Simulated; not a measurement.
Consider the formal hydrolysis of a Ga–N bond: `[NH2][GaH][CH2][SiH3]` + H₂O → `[OH][GaH][CH2][SiH3]` + NH₃.

Program: an electronic-structure code. Geometries: PBE0-D4/def2-TZVP. ΔE: electronic, gas phase. CCSD(T)/CBS is the MP2 limit (def2-TZVPP, def2-QZVPP) plus CCSD(T) − MP2 in def2-TZVPP, frozen cores. This one scheme is used for every species. DFT in def2-TZVPP. B3LYP here is the variant with VWN-RPA as its local correlation; programs differ in this. For Ga outer-core shells are correlated without core-valence functions, which leaves a few kJ/mol of doubt a bond. Scalar relativity is left out up to krypton. One conformer a species, not always the lowest.

`[NH2][GaH][CH2][SiH3]`:

Cartesian coordinates in Å:
```
N -0.645 1.231 -1.753
Ga 0.566 1.300 -0.401
C 0.205 0.157 1.159
Si 0.000 -1.641 0.713
H -0.570 1.761 -2.604
H -1.452 0.630 -1.756
H 1.791 2.252 -0.589
H -0.723 0.506 1.625
H 1.006 0.274 1.893
H 1.212 -2.151 0.013
H -1.160 -1.813 -0.205
H -0.231 -2.505 1.905
```

H₂O:

```xyz
3

O    -0.330   -0.207    0.007
H    -0.070    0.459   -0.634
H     0.400   -0.252    0.628
```

`[OH][GaH][CH2][SiH3]`:

```xyz
11

O    -0.821    1.323   -2.004
Ga   -1.008    1.311   -0.222
C    -0.548   -0.352    0.723
Si    1.204   -0.911    0.413
H    -0.469    0.509   -2.369
H    -1.521    2.657    0.368
H    -0.723   -0.224    1.794
H    -1.228   -1.135    0.367
H     1.403   -1.160   -1.043
H     2.171    0.143    0.828
H     1.542   -2.162    1.145
```

NH₃:

Z-matrix (Å, degrees):
```
N
H 1 1.013
H 1 1.013 2 107.1
H 1 1.013 2 107.1 3 -114.5
```

```
             level  ΔE (kJ/mol)  difference from CCSD(T)/CBS
           PBE0-D4        -16.5                         -2.8
          B3LYP-D4        -19.5                         -5.8
           ωB97M-V        -19.0                         -5.3
            B2PLYP        -21.6                         -7.9
               PBE        -21.1                         -7.4
            r2SCAN        -21.7                         -8.0
     HF/def2-TZVPP        -22.9                         -9.2
    MP2/def2-TZVPP        -17.2                         -3.5
SCS-MP2/def2-TZVPP        -19.7                         -6.0
   CCSD/def2-TZVPP        -17.8                         -4.1
CCSD(T)/def2-TZVPP        -17.9                         -4.2
     HF/def2-QZVPP        -23.0                         -9.3
    MP2/def2-QZVPP        -14.8                         -1.1
SCS-MP2/def2-QZVPP        -17.5                         -3.8
      HF/CBS(def2)        -23.0                         -9.3
    CCSD/CBS(def2)        -13.6                          0.1
       CCSD(T)/CBS        -13.7                            0
```

Largest T1 diagnostic among the species: 0.014.

The D4 term adds +3.3 kJ/mol with B3LYP and +1.8 kJ/mol with PBE0; it sums over pairs of atoms, weighted by their polarisabilities, and B3LYP, whose exchange is more repulsive, gets the larger term. In def2-TZVPP, CCSD(T) changes the Hartree–Fock value by +5.0 kJ/mol (the triples alone add −0.1 kJ/mol) and MP2 changes it by +5.7 kJ/mol.

CCSD(T)/CBS has its own doubt, a few kJ/mol and more with outer-core shells, so smaller differences from it don't rank the levels.

Wall times of runs on species here (3 to 12 atoms): B97M-V/def2-TZVPP single point (3 runs), 0.55 to 13 s each on 2 to 4 threads; B3LYP-D4/def2-TZVPP single point (4 runs), 0.25 to 8 s each on 2 to 4 threads; CCSD(T)/def2-QZVPP single point (2 runs), 1.4 to 10 s each on 2 threads; wB97M-V/def2-TZVPP single point (4 runs), 0.55 to 15 s each on 2 to 4 threads; MP2/def2-QZVPP single point (2 runs), 26 to 40 s each on 4 threads; CCSD(T)/def2-TZVPP single point (4 runs), 0.3 s to 3.7 min each on 2 to 4 threads. They ran on AMD EPYC 7R13 or Arm Neoverse V1 (where recorded). Some hosts were shared with other jobs. The program was a development build.
